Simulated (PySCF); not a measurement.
C₃H₇ClSi, SMILES C[SiH2]/C=C/Cl.

Geometry optimised at ωB97X-D3(BJ)/def2-SVP. The structure was generated by enumeration; whether it is a known compound was not checked. Other conformers were not sampled.

Two levels are set side by side: PBE/def2-TZVP (PySCF) and B3LYP/def2-TZVP (PySCF). Same geometry, gas phase. Differences are taken from unrounded values.

| quantity | B3LYP |
|---|---|
| orbital gap (eV) | 6.40 |
| highest occupied level (eV) | -7.28 |
| lowest empty level (eV) | -0.89 |
| dipole moment (D) | 1.43 |
| mean polarisability (bohr³) | 78.0 |

**Question.** What does PBE give, and how far is it from B3LYP? (Estimate from the structure and the level; the computed values follow.)

**Answer.** 
```csv
quantity,PBE,PBE minus B3LYP
orbital gap (eV),4.74,-1.66
highest occupied level (eV),-6.37,0.91
lowest empty level (eV),-1.64,-0.75
dipole moment (D),1.39,-0.04
mean polarisability (bohr³),80.5,2.5
```

PBE's occupied levels lie high since its potential decays too fast outside the molecule; exact exchange lowers them and widens the gap. Loosely held outer electrons make PBE densities more polarisable. Differences between two approximate levels are no errors against the true value.

Rough cost on one machine, each run with all the roots and properties that it gave: B3LYP against PBE within a factor of 2.
